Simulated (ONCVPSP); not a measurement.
# zirconium: excitation energies, all-electron against ONCV

Zr, optimised norm-conserving Vanderbilt (ONCV), made with ONCVPSP 4.0.1 (LDA (Perdew-Wang 92), non-relativistic). Core [Ar] 3d10, reference 4s2 4p6 4d2 5s2. Waves: 4s+5s: rc 1.65 bohr, ncon 4, nbas 8, qcut 7.8 1/bohr, 2 projectors; 4p: rc 1.75 bohr, ncon 3, nbas 7, qcut 9.3 1/bohr, 2 projectors, debl 2.6 Ha; 4d: rc 2.00 bohr, ncon 4, nbas 7, qcut 4.7 1/bohr, 2 projectors, debl 3.3 Ha. Local part: polynomial inside 1.50 bohr (lpopt 5, dvloc0 4 Ha). Core correction: none.

Energies are relative to the spin-unpolarised reference configuration 4s2 4p6 4d2 5s2; without spin polarisation the order of configurations can differ from experiment.

```
valence configuration  charge  ΔE all-electron (eV)  error AE − PS (meV)
      4s2 4p6 4d2 5s1      +1                 7.125                  0.0
      4s2 4p6 4d2 5s0      +2                20.020                 -0.2
      4s2 4p6 4d1 5s0      +3                43.165                 +7.2
      4s2 4p6 4d1 5s2      +1                 8.262                 +4.7
```

Levels in the configuration 4s2 4p6 4d2 5s0:

```json
{"level": "4s", "all-electron (eV)": "-66.631", "pseudo (eV)": "-66.644"}
{"level": "4p", "all-electron (eV)": "-46.665", "pseudo (eV)": "-46.675"}
{"level": "4d", "all-electron (eV)": "-17.772", "pseudo (eV)": "-17.774"}
```

Cost: the ONCVPSP run behind this needed 4.2 s (wall time) on one thread (processor not recorded).
